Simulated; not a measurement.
Basis-set extrapolation for `C[SiH](S)O[SiH3]` (PBE0-D4/def2-TZVP geometry, frozen core, the Gaussian-basis code of the program). Multiplicity 1, RHF reference.

```json
{"": "HF", "def2-TZVPP": "-1093.016751", "def2-QZVPP": "-1093.052638"}
{"": "MP2 correlation", "def2-TZVPP": "-0.838397", "def2-QZVPP": "-0.903810"}
{"": "CCSD(T) correlation", "def2-TZVPP": "-0.936275", "def2-QZVPP": "not run"}
```

Energies in hartree. Use E(X) = E(∞) + A·exp(−7.88·√X) for Hartree–Fock and E(X) = E(∞) + B·X^(−2.97) for correlation, with X = 3 and 4, and add CCSD(T) minus MP2 of the smaller set to the MP2 limit.

Task: What is the CCSD(T) energy at the basis-set limit?

Result: HF limit: -1093.052638 + (-0.035887) × 0.13774 = -1093.05758. MP2 limit: -0.903810 + (-0.065413) × 0.74074 = -0.95226. Higher-order term: -0.936275 − (-0.838397) = -0.09788. Total: -1094.10772 hartree, 406.1 kJ/mol below CCSD(T)/def2-TZVPP.

Wall-clock times of runs on this molecule (13 atoms): PBE0-D4/def2-TZVPP single point, 6.5 s; CCSD(T)/def2-TZVPP single point, 6.6 min. They ran on 4 threads of Arm Neoverse V1. The hosts were shared, and the program was a development build.
